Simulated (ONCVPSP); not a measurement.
**La (Z = 57): ONCV pseudisation with PBEsol, scalar-relativistic reference atom.**

Input for ONCVPSP 4.0.1:

```
# ATOM AND REFERENCE CONFIGURATION
# atsym  z   nc   nv     iexc    psfile
  La 57.00   11    2  -116133      upf
#
#   n    l    f
    1    0    2.00
    2    0    2.00
    2    1    6.00
    3    0    2.00
    3    1    6.00
    3    2   10.00
    4    0    2.00
    4    1    6.00
    4    2   10.00
    5    0    2.00
    5    1    6.00
    5    2    1.00
    6    0    2.00
#
# PSEUDOPOTENTIAL AND OPTIMIZATION
# lmax
    3
#
#   l,   rc,      ep,       ncon, nbas, qcut
    0    4.00    0.00    3    6    1.30
    1    4.20    0.40    3    7    1.70
    2    2.40    0.00    4    7    4.10
    3    3.00    0.09    3    6    3.30
#
# LOCAL POTENTIAL
# lloc, lpopt,  rc(5),   dvloc0
    4    5    2.40    0.00
#
# VANDERBILT-KLEINMAN-BYLANDER PROJECTORs
# l, nproj, debl
    0    2    2.70
    1    2    3.90
    2    1    0.40
    3    1    2.00
#
# MODEL CORE CHARGE
# icmod, fcfact, rcfact
    2    0.30    1.10
#
# LOG DERIVATIVE ANALYSIS
# epsh1, epsh2, depsh
   -2.00    5.00    0.02
#
# OUTPUT GRID
# rlmax, drl
    6.00    0.01
#
# TEST CONFIGURATIONS
# ncnf
    4
# nvcnf
#   n    l    f
    2
    5    2    1.00
    6    0    1.00
#
    2
    5    2    1.00
    6    0    0.00
#
    2
    5    2    1.00
    6    0    1.50
#
    3
    5    2    0.00
    6    0    2.00
    6    1    1.00
#
```

Command:

```bash
oncvpsp.x < La.dat > La.out
```

Output (shortened: citation, most of the input echo, consistency checks and plot data are left out):

```
ONCVPSP  (Optimized Norm-Conservinng Vanderbilt PSeudopotential)
scalar-relativistic version 4.0.1

#   n    l    f        energy (Ha)
    1    0    2.00    -1.4234712E+03
    2    0    2.00    -2.2661390E+02
    2    1    6.00    -2.0313106E+02
    3    0    2.00    -4.8462312E+01
    3    1    6.00    -4.0964817E+01
    3    2   10.00    -3.0187043E+01
    4    0    2.00    -9.7797262E+00
    4    1    6.00    -7.3411762E+00
    4    2   10.00    -3.8134815E+00
    5    0    2.00    -1.4313161E+00
    5    1    6.00    -8.2316012E-01
    5    2    1.00    -1.1402178E-01
    6    0    2.00    -1.3616429E-01

Reference configufation results
  iterations    25
  all-electron total energy (Ha)   -8.49000440D+03

Begin loop to  construct optimized pseudo wave functions
and semi-local pseudopoentials for all angular momenta

   Wellstate for l =  0  n = 10
     eigenvalue =   2.5638
     asymptotic potential =   3.0638
     half-point radius =  6.9471

Calculating optimized projector #   1

 for l=   0

    Fraction of norm inside rc  0.439921
    Optimizing pswf for qcut=   1.30 a_B^-1,  ecut=   0.85 Ha
    Residual kinetic energy error=  3.95D-03 Ha

    Energy error per electron        Cutoff
         Ha          eV             Ha
         0.01000     0.27211        0.56
         0.00100     0.02721        2.45
         0.00010     0.00272        5.62
         0.00001     0.00027       11.05

Calculating optimized projector #   2

 for l=   0

    Fraction of norm inside rc  0.180835
    Optimizing pswf for qcut=   1.30 a_B^-1,  ecut=   0.85 Ha
    Residual kinetic energy error=  7.01D-01 Ha

    Energy error per electron        Cutoff
         Ha          eV             Ha
         0.01000     0.27211       10.04
         0.00100     0.02721       20.19
         0.00010     0.00272       47.16
         0.00001     0.00027      104.11

WARNING wellstate: moderately localized bound state found for n= 6 l=  1
WARNING scattering state with energy  0.05000000
WARNING will be used for the first projector

   Wellstate for l =  1  n =  7
     eigenvalue =   0.0500
     asymptotic potential =   0.5500
     half-point radius = 25.4892

   Wellstate for l =  1  n = 11
     eigenvalue =   3.9500
     asymptotic potential =   4.4500
     half-point radius =  6.8343

Calculating optimized projector #   1

 for l=   1

    Fraction of norm inside rc  0.092354
    Optimizing pswf for qcut=   1.70 a_B^-1,  ecut=   1.44 Ha
    Residual kinetic energy error=  1.23D-04 Ha

    Energy error per electron        Cutoff
         Ha          eV             Ha
         0.01000     0.27211        0.27
         0.00100     0.02721        0.71
         0.00010     0.00272        1.70
         0.00001     0.00027        6.42

Calculating optimized projector #   2

 for l=   1

    Fraction of norm inside rc  0.193290
    Optimizing pswf for qcut=   1.70 a_B^-1,  ecut=   1.44 Ha
    Residual kinetic energy error=  8.28D-01 Ha

    Energy error per electron        Cutoff
         Ha          eV             Ha
         0.01000     0.27211        8.18
         0.00100     0.02721       12.74
         0.00010     0.00272       27.19
         0.00001     0.00027       65.04

Calculating optimized projector #   1

 for l=   2

    Fraction of norm inside rc  0.378724
    Optimizing pswf for qcut=   4.10 a_B^-1,  ecut=   8.39 Ha
    Residual kinetic energy error=  7.42D-06 Ha

    Energy error per electron        Cutoff
         Ha          eV             Ha
         0.01000     0.27211        4.15
         0.00100     0.02721        5.73
         0.00010     0.00272        6.96
         0.00001     0.00027        8.73

WARNING wellstate: localized bound state found for n= 4 l= 3
WARNING this state with energy -0.16127529
WARNING will be used for the first projector

Calculating optimized projector #   1

 for l=   3

    Fraction of norm inside rc  0.976571
    Optimizing pswf for qcut=   3.31 a_B^-1,  ecut=   5.46 Ha
    Residual kinetic energy error=  1.77D-01 Ha

    Energy error per electron        Cutoff
         Ha          eV             Ha
         0.01000     0.27211       17.57
         0.00100     0.02721       34.32
         0.00010     0.00272       75.71

Construct Vanderbilt / Kleinmman-Bylander projectors

B matrix Hermiticity error, ll=   0
   1   2   -4.8377E-05

  Orthonormal projector coefficients  6.1365E+00  5.5199E-01

B matrix Hermiticity error, ll=   1
   1   2   -4.4450E-05

  Orthonormal projector coefficients  4.3957E+00  2.6338E-01

Model core correction analysis
  based on d2Exc/dn_idn_j

d2excae - all-electron derivatives

   -1.752650D-02   -1.362842D-02
   -1.362363D-02   -2.344194D-02

d2excps - pseudofunction derivatives with no core correction

   -4.578727D-02   -2.077086D-02
   -2.078760D-02   -2.385068D-02

rms 2nd derivative error    1.500979E-02

amplitude prefactor, scale prefactor
   14.5512    1.1051

d2excps - pseudofunction derivatives with core correction

   -2.231454D-02   -1.454340D-02
   -1.453817D-02   -2.281035D-02

rms 2nd derivative error    2.499889E-03

Pseudoatom total energy   -1.329437

Diagnostic tests using Vanderbilt-Kleinman-Bylander pseudopotentials
  1 or more projectors used as specified by nproj input data

   l    rcore       rmatch      e in        delta e   norm test  slope test

   0   4.0187884   4.1408075  -0.1361643   0.0000177   1.0001470   1.0008464
run_diag: lschvkbbe ERROR   2   3   0  60  2.56383572E+00  2.25745214E+00
   0   4.0187884   4.1408075   2.5638357  -0.3063836   0.8918618   0.1853725

   1   4.2157901   4.3437907   0.0500000   0.0000197   1.0000052   1.0000052
run_diag: lschvkbbe ERROR   2   4   1  60  3.95000001E+00  4.39500001E+00
   1   4.2157901   4.3437907   3.9500000   0.4450000   1.7949927   0.4090985

   2   2.4025299   2.4754759  -0.1140218   0.0000009   1.0000023   1.0000061

   3   3.0157273   3.1072913  -0.1612753  -0.0001417   0.9981710   0.9979120

 Testing for bound ghosts
   n   l    E NL Schr. Eq   E Basis Diag.   E Cutoff

   1   0       -0.136147       -0.135891      7.75

   2   1       -0.049204       -0.047135     12.45

   3   2       -0.114021       -0.108881     31.72

   4   3       -0.161417       -0.153046     16.45

 Testing for highly-localized positive-energy ghosts
       l    <radius>/rc     E Basis Diag.   E Cutoff

       0        0.682719        3.139255      7.75  WARNING - GHOST(+)

       1        0.873570        3.318366     12.45  WARNING - GHOST(+)

Test configuration 0

   n   l     f        eae           eps        diff
   1   0  2.0000-1423.47120850
   2   0  2.0000 -226.61389633
   2   1  6.0000 -203.13106047
   3   0  2.0000  -48.46231154
   3   1  6.0000  -40.96481728
   3   2 10.0000  -30.18704293
   4   0  2.0000   -9.77972624
   4   1  6.0000   -7.34117624
   4   2 10.0000   -3.81348155
   5   0  2.0000   -1.43131611
   5   1  6.0000   -0.82316012
   5   2  1.0000   -0.11402178   -0.11402093    8.53D-07
   6   0  2.0000   -0.13616429   -0.13614662    1.77D-05

    Total energies and differences
      AE_ref= -8.49000440D+03  AE_tst= -8.49000440D+03  dif=  0.00D+00
      PS_ref= -1.32943651D+00  PS_tst= -1.32943651D+00  dif=  1.33D-15
      PSP excitation error= -1.33D-15

Test configuration 1

psatom: WARNING lschvkbb convergence error n,l,iter=   1   0  51
ea(ii),et,emin,emax -2.971819E-01 -3.015811E-01 -3.015811E-01 -3.015811E-01
run_config: WARNING for fully non-local PS atom, stg. 1
 WARNING no output for configuration 2

Test configuration 2

psatom: WARNING lschvkbb convergence error n,l,iter=   1   0  27
ea(ii),et,emin,emax -2.942977E-01 -3.026148E-01 -3.026148E-01 -3.026148E-01
run_config: WARNING for fully non-local PS atom, stg. 1
 WARNING no output for configuration 3

Test configuration 3

   n   l     f        eae           eps        diff
   1   0  2.0000-1423.57460717
   2   0  2.0000 -226.71694331
   2   1  6.0000 -203.23412207
   3   0  2.0000  -48.56538014
   3   1  6.0000  -41.06788563
   3   2 10.0000  -30.29009347
   4   0  2.0000   -9.88270312
   4   1  6.0000   -7.44412837
   4   2 10.0000   -3.91636718
   5   0  2.0000   -1.53381066
   5   1  6.0000   -0.92543569
   5   2  1.0000   -0.20996045   -0.20930991    6.51D-04
   6   0  1.5000   -0.21981433   -0.21936048    4.54D-04

    Total energies and differences
      AE_ref= -8.49000440D+03  AE_tst= -8.48991564D+03  dif=  8.88D-02
      PS_ref= -1.32943651D+00  PS_tst= -1.24077979D+00  dif=  8.87D-02
      PSP excitation error=  1.05D-04

Test configuration 4

psatom: WARNING lschvkbb convergence error n,l,iter=   1   0  36
ea(ii),et,emin,emax -2.628234E-01 -2.675603E-01 -2.675603E-01 -2.675603E-01
run_config: WARNING for fully non-local PS atom, stg. 1
 WARNING no output for configuration 5
```

The run took about 4.3 s on one core of a shared server CPU.
